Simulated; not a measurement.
Cartesian coordinates (Å):
```xyz
6

O     -0.3127     2.3315    -0.0222
C      0.1084     1.2588    -0.0314
B     -0.7461    -0.8939     0.0690
B      0.5643    -0.1211    -0.0373
H     -1.8012    -1.4143     0.1527
H      1.7095    -0.4368    -0.1117
```
Charge 0, spin multiplicity 1.

These are frozen-core CCSD(T)/cc-pVTZ // r2SCAN-D4/def2-TZVP values and carry that method's errors.

HF energy: -163.22704 Ha
MP2 correlation energy: -0.57228 Ha

Estimate the CCSD correlation energy, the (T) correction, the total energy and the T1 diagnostic.


```yaml
CCSD correlation energy: -0.58770 Ha
"(T) correction": -0.03218 Ha
CCSD(T) total energy: -163.84692 Ha
T1 diagnostic: 0.020
```
